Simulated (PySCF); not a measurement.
## Stationary points of AtS₄⁻

These are results of B3LYP in PySCF with At def2-SVPD with ECP60, S def2-SVPD; scalar-relativistic core potentials, no spin–orbit coupling; density-fitted integrals, not measurements.

Relaxations began from a few typed shapes. The search is not exhaustive: other isomers or separated fragments can lie lower, and high-lying points may rest on an excited occupation.

```csv
spin,group,bonds,angles,imaginary modes (cm⁻¹),ΔE (kJ/mol),ΔE with ZPE (kJ/mol)
singlet,Td,At–S 2.459 Å (×4),S–At–S 109.5° (×6),none,0.0,0.0
singlet,C4v,At–S 2.536 Å (×4),"S–At–S 85.1° (×4), S–At–S 146.1° (×2)","112i, 112i, 27i",60.6,–
singlet,D4h,At–S 2.538 Å (×4),"S–At–S 90.0° (×4), S–At–S 180.0° (×2)",98i,175.3,–
```

The lowest minimum found is the singlet Td: At–S 2.459 Å (×4); S–At–S 109.5° (×6).

Counting electrons, astatine keeps none of its valence electrons outside its bonds, so the VSEPR class is AX4 and the expected shape is tetrahedral (Td), as computed.

For the lowest minimum: spin–orbit coupling, left out here, can matter for elements this heavy.

Cost: 3 timed runs behind this (inputs of 5 atoms) took 38 s to 2.4 min of wall time each, on 2 to 4 threads of Arm Neoverse V1 or Arm Neoverse V2 (where recorded). Some hosts were shared with other jobs.
